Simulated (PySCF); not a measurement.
C5H9BO2.
Structure used (PBE0-D3(BJ)/def2-SVP), in Å, numbered top down from 1:
```
atom  x, y, z in Å
C1     3.3540   -0.5937    0.2807
C2     2.0719   -0.8383    0.2418
C3     0.7776   -1.0616    0.2062
B4    -0.2699    0.1011    0.2629
O5    -1.6174   -0.1137    0.2522
C6    -2.1977   -1.3849    0.1821
O7     0.1784    1.3784    0.3239
C8    -0.6957    2.4722    0.4034
H9     3.9261   -0.4252   -0.6372
H10    3.8899   -0.5416    1.2338
H11    0.4554   -2.1091    0.1379
H12   -3.2903   -1.2707    0.2321
H13   -1.9502   -1.8992   -0.7622
H14   -1.8832   -2.0298    1.0204
H15   -0.1846    3.3559   -0.0059
H16   -0.9634    2.6840    1.4525
H17   -1.6271    2.2994   -0.1581
```

Level: B3LYP/def2-SVPD in PySCF, non-relativistic, on one gas-phase PBE0-D3(BJ)/def2-SVP geometry that isn't relaxed in the solvent. The solvent is an IEF-PCM continuum (cavity from Bondi-type radii × 1.2), and excitations are vertical TDDFT with non-equilibrium linear response and a frozen core. Specific hydrogen bonds and non-electrostatic terms are outside this model.

Gas-phase singlets (H = HOMO, L = LUMO):

```
state  E (eV)  λ (nm)      f    leading configurations
   S1   4.993     248  0.000                   H→L 99%
   S2   6.167     201  0.013  H-1→L+2 65%, H-1→L+1 24%
   S3   6.196     200  0.201      H-1→L 74%, H-2→L 15%
   S4   6.501     191  0.124      H-2→L 79%, H-1→L 11%
   S5   6.630     187  0.015      H→L+1 68%, H→L+2 22%
```

What are the lowest 5 singlets in benzene (ε = 2.271)?

```json
{"state": "S1", "E (eV)": "5.017", "λ (nm)": "247", "f": "0.000", "leading configurations": "H→L 99%", "change by rank (eV)": "+0.024"}
{"state": "S2", "E (eV)": "6.117", "λ (nm)": "203", "f": "0.370", "leading configurations": "H-1→L 87%", "change by rank (eV)": "-0.050"}
{"state": "S3", "E (eV)": "6.175", "λ (nm)": "201", "f": "0.006", "leading configurations": "H-1→L+1 84%, H-1→L+2 10%", "change by rank (eV)": "-0.021"}
{"state": "S4", "E (eV)": "6.440", "λ (nm)": "193", "f": "0.189", "leading configurations": "H-2→L 89%", "change by rank (eV)": "-0.061"}
{"state": "S5", "E (eV)": "6.661", "λ (nm)": "186", "f": "0.014", "leading configurations": "H→L+2 82%, H→L+1 9%", "change by rank (eV)": "+0.031"}
```

How do the frontier levels move from gas to benzene?

| orbital | gas (eV) | solvent (eV) | change (eV) | Löwdin shares, gas | Löwdin shares, solvent |
| --- | --- | --- | --- | --- | --- |
| LUMO+2 | 0.22 | 0.23 | +0.01 | C2 24 %, C1 21 %, B4 16 %, C3 7 % | B4 31 %, C6 10 %, C2 9 %, C1 8 % |
| LUMO+1 | 0.19 | 0.20 | +0.01 | B4 23 %, C6 12 %, C2 11 %, C1 10 % | C2 28 %, C1 25 %, B4 10 %, C3 9 % |
| LUMO | -0.81 | -0.83 | -0.02 | C2 28 %, C3 21 %, B4 15 %, C1 10 % | C2 28 %, C3 21 %, B4 15 %, C1 10 % |
| HOMO | -7.19 | -7.23 | -0.04 | C1 39 %, C2 31 %, C3 10 %, B4 4 % | C1 38 %, C2 31 %, C3 10 %, B4 4 % |
| HOMO-1 | -7.36 | -7.39 | -0.03 | C3 34 %, C2 29 %, O7 12 %, C1 7 % | C3 34 %, C2 29 %, O7 11 %, C1 8 % |
| HOMO-2 | -8.01 | -8.01 | 0.00 | O5 33 %, O7 29 %, C6 7 %, C8 6 % | O5 34 %, O7 27 %, C6 8 %, C8 6 % |
| HOMO-3 | -8.67 | -8.69 | -0.02 | O7 37 %, C8 16 %, O5 14 %, H17 7 % | O7 32 %, O5 17 %, C8 15 %, H17 7 % |

The HOMO–LUMO gap goes from 6.38 to 6.41 eV. Rows go by rank; for LUMO+1 and LUMO+2 the atom shares or the degeneracy differ between the runs, so the row needn't follow one orbital.

Cost: of two timed runs behind this (TDDFT B3LYP/def2-SVPD; inputs of 17 atoms), the shorter needed 74 s of wall time and the longer 8.1 min, on one thread of Arm Neoverse N1. The hosts were shared with other jobs, which can slow a run.
